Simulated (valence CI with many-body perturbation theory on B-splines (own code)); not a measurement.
**Ac LI: E2, M1 decay**

Level of theory: configuration interaction combined with many-body perturbation theory (CI+MBPT): three valence electrons over a frozen Dirac-Fock core [Kr], a basis of 9 s, 9 p, 10 d, 8 f, 5 g, 3 h, 1 i functions for each j, with the one-electron correlation potential Σ1, the two-electron term Σ2, the three-electron term Σ3, Breit, model QED; selected CI, second order for the rest (own B-spline code, finite nucleus).

The last digits are not significant, and no measured levels were compared; by estimate large intervals hold to a few tenths of a per cent, small ones and those within an open d or f shell to about a per cent. Only levels of the ground parity were solved; by the run's estimate the other parity begins above the list, which can be wrong where configurations are misplaced.

Lines 1 to 50 of 51 in falling wavelength, among levels below 1329500 cm⁻¹, chosen from the decays that carry over 1 % of a level's rate. Wavelengths and rates use the calculated energies. Electric multipoles are in the length gauge, E1 and E2 with the static RPA response of the core. S is in atomic units (e²a₀⁴ for E2 and M2, e²a₀⁶ for E3), for M1 in squared Bohr magnetons. Weak lines are less certain than strong ones. Lines between different terms over intervals too small for the method are left out, as are lines whose strength nearly cancels. The highest levels of a list are the least certain.

Levels are named by their leading jj configuration (3d3/2^4 stands for four electrons in 3d with j = 3/2), which in mixed levels can hold well under half, so a name can repeat and another be missing. Letters in brackets count levels of one name in rising energy.

```csv
λ vac (nm),Upper,Lower,Type,A (s⁻¹),S (a.u.)
230.6,(4d3/2^2 4d5/2) J=9/2,(4d3/2^2 4d5/2) J=5/2 [a],E2,2.05e-04,1.19e-04
228.0,(4d3/2^2 4d5/2) J=7/2,(4d3/2^2 4d5/2) J=5/2 [a],M1,9.02e+02,3.17e+00
102.9,(4d3/2^2 4d5/2) J=5/2 [b],(4d3/2^2 4d5/2) J=7/2,M1,1.00e+03,2.43e-01
84.55,(4d3/2^2 4d5/2) J=5/2 [b],(4d3/2^2 4d5/2) J=3/2,M1,3.66e+03,4.91e-01
70.92,(4d3/2^2 4d5/2) J=5/2 [b],(4d3/2^2 4d5/2) J=5/2 [a],M1,1.38e+03,1.09e-01
33.69,(4d5/2^3) J=3/2,(4d3/2 4d5/2^2) J=3/2 [b],M1,6.58e+04,3.73e-01
33.63,(4d3/2 4d5/2^2) J=3/2 [a],(4d3/2^2 4d5/2) J=5/2 [b],M1,5.19e+04,2.92e-01
32.03,(4d3/2 4d5/2^2) J=5/2 [a],(4d3/2^2 4d5/2) J=5/2 [b],M1,2.64e+05,1.93e+00
29.56,(4d5/2^3) J=5/2,(4d3/2 4d5/2^2) J=3/2 [b],M1,1.49e+05,8.53e-01
28.37,(4d3/2 4d5/2^2) J=5/2 [b],(4d3/2^2 4d5/2) J=5/2 [b],M1,3.34e+05,1.70e+00
28.32,(4d3/2 4d5/2^2) J=7/2 [b],(4d3/2^2 4d5/2) J=5/2 [b],M1,8.96e+04,6.04e-01
28.08,(4d3/2 4d5/2^2) J=7/2 [a],(4d3/2^2 4d5/2) J=7/2,M1,3.58e+05,2.35e+00
27.74,(4d5/2^3) J=9/2,(4d3/2 4d5/2^2) J=11/2,M1,7.87e+04,6.23e-01
27.49,(4d3/2^2 4d5/2) J=5/2 [a],(4d3/2^3) J=3/2,M1,1.08e+06,5.00e+00
26.48,(4d3/2 4d5/2^2) J=9/2,(4d3/2^2 4d5/2) J=7/2,M1,4.02e+05,2.77e+00
26.44,(4d3/2 4d5/2^2) J=9/2,(4d3/2^2 4d5/2) J=9/2,M1,7.02e+05,4.81e+00
26.34,(4d5/2^3) J=3/2,(4d3/2 4d5/2^2) J=5/2 [b],M1,7.47e+04,2.03e-01
25.87,(4d3/2^2 4d5/2) J=3/2,(4d3/2^3) J=3/2,M1,8.46e+05,2.17e+00
25.45,(4d3/2 4d5/2^2) J=3/2 [a],(4d3/2^2 4d5/2) J=1/2,M1,2.23e+05,5.44e-01
25.04,(4d5/2^3) J=9/2,(4d3/2 4d5/2^2) J=9/2,M1,8.55e+05,4.98e+00
25.00,(4d3/2 4d5/2^2) J=7/2 [a],(4d3/2^2 4d5/2) J=5/2 [a],M1,1.52e+06,7.04e+00
24.66,(4d3/2 4d5/2^2) J=1/2,(4d3/2^2 4d5/2) J=1/2,M1,1.32e+06,1.47e+00
24.53,(4d3/2^2 4d5/2) J=7/2,(4d3/2^3) J=3/2,E2,7.62e+02,4.84e-03
24.43,(4d3/2^2 4d5/2) J=1/2,(4d3/2^3) J=3/2,M1,3.15e+05,3.40e-01
24.43,(4d3/2 4d5/2^2) J=5/2 [a],(4d3/2^2 4d5/2) J=7/2,M1,4.48e+04,1.45e-01
24.06,(4d3/2 4d5/2^2) J=3/2 [a],(4d3/2^2 4d5/2) J=3/2,M1,1.28e+06,2.64e+00
23.97,(4d3/2 4d5/2^2) J=11/2,(4d3/2^2 4d5/2) J=9/2,M1,4.29e+05,2.63e+00
23.82,(4d5/2^3) J=3/2,(4d3/2 4d5/2^2) J=5/2 [a],M1,7.20e+05,1.44e+00
23.78,(4d5/2^3) J=5/2,(4d3/2 4d5/2^2) J=7/2 [b],M1,2.44e+05,7.31e-01
23.75,(4d5/2^3) J=9/2,(4d3/2 4d5/2^2) J=7/2 [a],M1,1.20e+06,5.98e+00
23.75,(4d5/2^3) J=5/2,(4d3/2 4d5/2^2) J=5/2 [b],M1,3.90e+05,1.16e+00
23.69,(4d5/2^3) J=3/2,(4d3/2 4d5/2^2) J=1/2,M1,5.49e+05,1.08e+00
23.35,(4d3/2 4d5/2^2) J=1/2,(4d3/2^2 4d5/2) J=3/2,M1,8.53e+04,8.05e-02
23.23,(4d3/2 4d5/2^2) J=5/2 [a],(4d3/2^2 4d5/2) J=3/2,M1,7.47e+05,2.08e+00
23.00,(4d5/2^3) J=3/2,(4d3/2 4d5/2^2) J=3/2 [a],M1,8.31e+05,1.50e+00
22.98,(4d3/2 4d5/2^2) J=3/2 [b],(4d3/2^2 4d5/2) J=5/2 [b],M1,6.79e+05,1.22e+00
22.81,(4d3/2 4d5/2^2) J=3/2 [a],(4d3/2^2 4d5/2) J=5/2 [a],M1,5.51e+05,9.71e-01
22.24,(4d3/2 4d5/2^2) J=5/2 [b],(4d3/2^2 4d5/2) J=7/2,M1,3.27e+05,8.00e-01
22.21,(4d3/2 4d5/2^2) J=7/2 [b],(4d3/2^2 4d5/2) J=7/2,M1,2.33e+05,7.57e-01
22.18,(4d3/2 4d5/2^2) J=7/2 [b],(4d3/2^2 4d5/2) J=9/2,M1,1.85e+05,5.98e-01
22.07,(4d3/2 4d5/2^2) J=5/2 [a],(4d3/2^2 4d5/2) J=5/2 [a],M1,1.23e+05,2.95e-01
21.67,(4d5/2^3) J=5/2,(4d3/2 4d5/2^2) J=5/2 [a],M1,6.60e+05,1.49e+00
21.00,(4d5/2^3) J=5/2,(4d3/2 4d5/2^2) J=3/2 [a],M1,7.44e+05,1.53e+00
20.26,(4d3/2 4d5/2^2) J=5/2 [b],(4d3/2^2 4d5/2) J=5/2 [a],M1,2.81e+04,5.19e-02
20.24,(4d3/2 4d5/2^2) J=7/2 [b],(4d3/2^2 4d5/2) J=5/2 [a],M1,3.46e+04,8.51e-02
19.81,(4d3/2^2 4d5/2) J=5/2 [b],(4d3/2^3) J=3/2,M1,8.03e+04,1.39e-01
19.81,(4d3/2^2 4d5/2) J=5/2 [b],(4d3/2^3) J=3/2,E2,1.16e+03,1.89e-03
19.43,(4d5/2^3) J=5/2,(4d3/2 4d5/2^2) J=7/2 [a],M1,3.90e+05,6.36e-01
18.84,(4d3/2 4d5/2^2) J=3/2 [b],(4d3/2^2 4d5/2) J=1/2,M1,1.51e+04,1.50e-02
18.07,(4d3/2 4d5/2^2) J=3/2 [b],(4d3/2^2 4d5/2) J=3/2,M1,9.93e+04,8.68e-02
```

The run behind this needed 58 s (wall time) on one thread of Arm Neoverse V1. The host was shared with other jobs, which can slow a run.
